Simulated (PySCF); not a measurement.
Screening by computed properties: pick the candidate that meets the target.

All species are isolated and taken at one optimised geometry, non-relativistic unless stated; the electronic structure was computed with PySCF and density fitting.

Dipoles, sizes and rotational constants follow the conformer. The torsions of the flexible species, by atom-mapped SMILES:
- `[F:1][CH:2]([F:3])[O:4][C@@H:5]1[CH2:6][S:7]1`: F1–C2–O4–C5 70°, C2–O4–C5–C6 149°
- `[CH3:1]/[N:2]=[C:3](\[CH3:4])[CH2:5][SH:6]`: N2–C3–C5–S6 3°, H–S6–C5–C3 -3°
- `[CH3:1][N:2]([CH:3]=[S:4])[CH2:5][CH2:6][CH2:7][F:8]`: C1–N2–C3–S4 -176°, C1–N2–C5–C6 92°, N2–C5–C6–C7 180°, C5–C6–C7–F8 65°
- `[CH2:1]=[C:2]([C:3]([F:4])([F:5])[F:6])[C:7]([F:8])([Cl:9])[Cl:10]`: C1–C2–C3–F4 -108°, C1–C2–C7–F8 154°

The conformers of `O=C1CC(=O)[C@H](CCl)C1` aren't listed.

Problem. Wanted: dipole moment below 2.6 D (CAM-B3LYP/def2-SVPD) and HOMO–LUMO gap above 9.4 eV (CAM-B3LYP/def2-SVPD), at GFN2-xTB geometries. Which candidate meets both?
A. `CC1=C[SiH2]C=C[Si@@H]1F` (C5H9FSi2)
B. `C/N=C(\C)CS` (C4H9NS)
C. `O=CC` (C2H4O)
D. `CN(C=S)CCCF` (C5H10FNS)
E. `C1S[C@@H]1OC(F)F` (C3H4F2OS)
F. `C1CO1` (C2H4O)

Solution. F. Computed values:
```csv
species,dipole moment,HOMO–LUMO gap
CC1=C[SiH2]C=C[Si@@H]1F (C5H9FSi2),1.41 D,9.01 eV
C1CO1 (C2H4O),1.91 D,11.04 eV
C1S[C@@H]1OC(F)F (C3H4F2OS),2.28 D,9.19 eV
O=CC (C2H4O),2.98 D,9.54 eV
CN(C=S)CCCF (C5H10FNS),3.57 D,7.62 eV
C/N=C(\C)CS (C4H9NS),3.92 D,8.72 eV
```

Problem. Wanted: HOMO energy above -8 eV (CAM-B3LYP/def2-SVPD) and electronic spatial extent ⟨r²⟩ about the centre of nuclear charge below 1300 bohr² (CAM-B3LYP/def2-SVPD), at GFN2-xTB geometries. Which candidate meets both?
A. `C1CO1`
B. `FC(F)O[C@@H]1CS1`
C. `C/N=C(\C)CS`
D. `C=C(C(F)(F)F)C(F)(Cl)Cl`
E. `CN(C=S)CCCF`

Solution. C. Computed values:
```csv
species,HOMO energy,electronic spatial extent ⟨r²⟩ about the centre of nuclear charge
C=C(C(F)(F)F)C(F)(Cl)Cl,-10.34 eV,1723 bohr²
C1CO1,-9.50 eV,129 bohr²
FC(F)O[C@@H]1CS1,-8.65 eV,985 bohr²
C/N=C(\C)CS,-7.72 eV,901 bohr²
CN(C=S)CCCF,-7.45 eV,1538 bohr²
```

Problem. Wanted: smallest rotational constant between 1.3 GHz and 12 GHz (GFN2-xTB) and static isotropic polarisability below 70 au (CAM-B3LYP/def2-SVPD), at GFN2-xTB geometries. Which candidate meets both?
A. `CC=O` (C2H4O)
B. `C1CO1` (C2H4O)
C. `C/N=C(\C)CS` (C4H9NS)
D. `CC1=C[SiH2]C=C[Si@@H]1F` (C5H9FSi2)
E. `FC(F)O[C@@H]1CS1` (C3H4F2OS)

Solution. A. Computed values:
| species | smallest rotational constant | static isotropic polarisability |
| --- | --- | --- |
| CC1=C[SiH2]C=C[Si@@H]1F (C5H9FSi2) | 0.817 GHz | 104.9 au |
| FC(F)O[C@@H]1CS1 (C3H4F2OS) | 1.172 GHz | 60.9 au |
| C/N=C(\C)CS (C4H9NS) | 1.332 GHz | 78.8 au |
| CC=O (C2H4O) | 9.175 GHz | 29.4 au |
| C1CO1 (C2H4O) | 14.602 GHz | 27.4 au |

Problem. Wanted: lowest singlet excitation between 3.8 eV and 4.7 eV (TDDFT CAM-B3LYP/def2-SVPD) and lowest triplet excitation (Tamm–Dancoff) below 3.7 eV (TDA CAM-B3LYP/def2-SVPD), at GFN2-xTB geometries. Which candidate meets both?
A. `CC1=C[SiH2]C=C[Si@@H]1F` (C5H9FSi2)
B. `C1CO1` (C2H4O)
C. `O=C1CC(=O)[C@H](CCl)C1` (C6H7ClO2)
D. `CN(C=S)CCCF` (C5H10FNS)
E. `CC=O` (C2H4O)
F. `FC(F)O[C@@H]1CS1` (C3H4F2OS)

Solution. C. Computed values:
```csv
species,lowest singlet excitation,lowest triplet excitation (Tamm–Dancoff)
CN(C=S)CCCF (C5H10FNS),3.50 eV,3.16 eV
O=C1CC(=O)[C@H](CCl)C1 (C6H7ClO2),4.10 eV,3.63 eV
CC=O (C2H4O),4.38 eV,3.76 eV
FC(F)O[C@@H]1CS1 (C3H4F2OS),5.01 eV,4.57 eV
CC1=C[SiH2]C=C[Si@@H]1F (C5H9FSi2),5.55 eV,4.05 eV
C1CO1 (C2H4O),7.86 eV,7.70 eV
```

Time and hardware: 8 timed runs behind this (TDDFT CAM-B3LYP/def2-SVPD; inputs of 7 to 18 atoms) took 3.8 s to 3 min of wall time each (median 58 s), on one thread of various Arm Neoverse and Intel Xeon processors (where recorded). Some hosts were shared with other jobs, which can slow a run.
